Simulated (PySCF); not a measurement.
Compound: TaCp2Cl2, C₁₀H₁₀Cl₂Ta (doublet state).
Bonds: Ta1–C2, Ta1–C3, Ta1–C4, Ta1–C5, Ta1–C6, Ta1–C12, Ta1–C13, Ta1–C14, Ta1–C15, Ta1–C16, Ta1–Cl22, Ta1–Cl23, C2–C3, C2–C6, C3–C4, C4–C5, C5–C6, C12–C13, C12–C16, C13–C14, C14–C15, C15–C16. Hydrogens: H7 on C2; H8 on C3; H9 on C4; H10 on C5; H11 on C6; H17 on C12; H18 on C13; H19 on C14; H20 on C15; H21 on C16.

Computed by this run: PBE0-D3(BJ)/def2-SVP geometry optimisation, gas phase, def2 core potentials past Kr (PySCF 2.14.0); unrestricted, density fitting, grid level 1; the optimiser is geomeTRIC in internal coordinates, started from a GFN1-xTB structure with every atom displaced at random (about 0.03 Å).

Geometry at step 3:
```
atom  x, y, z in Å
Ta1     0.5689   -0.0499    0.0014
C2     -1.3428    0.1912    1.3884
C3     -0.4015    1.1880    1.7732
C4      0.7028    0.5166    2.3637
C5      0.4642   -0.8661    2.3354
C6     -0.7897   -1.0914    1.7050
H7     -2.3228    0.3665    0.9440
H8     -0.4927    2.2687    1.6810
H9      1.5929    1.0070    2.7586
H10     1.1580   -1.6381    2.6601
H11    -1.2549   -2.0617    1.5424
C12    -1.2315   -0.5780   -1.5266
C13    -0.0457   -1.1642   -2.0424
C14     0.8416   -0.0992   -2.3769
C15     0.1779    1.1345   -2.1161
C16    -1.0847    0.8345   -1.5719
H17    -2.1136   -1.1141   -1.1797
H18     0.1904   -2.2233   -2.1154
H19     1.8540   -0.2162   -2.7580
H20     0.5918    2.1314   -2.2444
H21    -1.8387    1.5587   -1.2660
Cl22    2.3249    1.6186    0.0078
Cl23    2.3086   -1.7240    0.0145
```

Problem. What forces act on the atoms?

Solution. 
| atom | Fx (eV/Å) | Fy (eV/Å) | Fz (eV/Å) |
| --- | --- | --- | --- |
| Ta1 | -0.191 | 0.306 | -0.167 |
| C2 | 0.144 | -0.166 | -0.020 |
| C3 | -0.193 | -0.011 | -0.053 |
| C4 | 0.236 | 0.107 | 0.327 |
| C5 | -0.167 | -0.120 | -0.094 |
| C6 | 0.101 | 0.205 | 0.019 |
| H7 | 0.088 | 0.004 | 0.048 |
| H8 | -0.094 | -0.015 | -0.036 |
| H9 | -0.019 | -0.094 | -0.126 |
| H10 | 0.006 | 0.004 | -0.005 |
| H11 | -0.013 | -0.011 | -0.032 |
| C12 | 0.212 | -0.347 | -0.122 |
| C13 | -0.121 | 0.231 | 0.176 |
| C14 | -0.103 | 0.063 | 0.013 |
| C15 | 0.035 | -0.254 | 0.055 |
| C16 | -0.104 | 0.159 | -0.103 |
| H17 | 0.043 | -0.029 | 0.032 |
| H18 | -0.075 | -0.028 | -0.020 |
| H19 | 0.018 | 0.029 | 0.037 |
| H20 | 0.069 | -0.016 | -0.006 |
| H21 | 0.068 | 0.030 | 0.047 |
| Cl22 | 0.086 | -0.003 | 0.027 |
| Cl23 | -0.027 | -0.043 | 0.002 |

The largest, 0.42 eV/Å, acts on C12 (C4 within 3 % of it); the rms over all components is 0.121 eV/Å. The forces sum to zero within rounding, as they must for an isolated molecule in no field.

Problem. Give the force on C12 in Eh/bohr and in nN.

Solution. 0.424 eV/Å ÷ 51.422 = 0.00826 Eh/bohr, and 0.424 eV/Å × 1.602 = 0.68 nN.

Problem. How far is this geometry from the end of the optimisation?

Solution. 0.035 eV above it, and 0.114 Å rms away after alignment. The bonds farthest from their final lengths, with half the difference of the two atoms' forces along the bond (positive lengthens):

```csv
bond,now (Å),final (Å),force along bond (eV/Å)
Ta1–C4,2.433,2.461,+0.23
Ta1–C6,2.415,2.389,0.00
Ta1–C15,2.458,2.438,-0.25
Ta1–C2,2.374,2.355,-0.12
Ta1–C3,2.369,2.381,-0.04
Ta1–C14,2.394,2.385,-0.08
```

The angle farthest from its final value is C6–Ta1–Cl23, 95.9° against 91.7°.

Of the 5 listed bonds off by 0.010 Å or more, this force points towards the final length in 3.

The cost below is that of the whole optimisation. Time: 1.8 h of wall time; peak memory 2.0 GiB. Hardware: an Intel Xeon at 2.50 GHz with one thread, shared host with 64 logical CPUs at a one-minute load of 56.
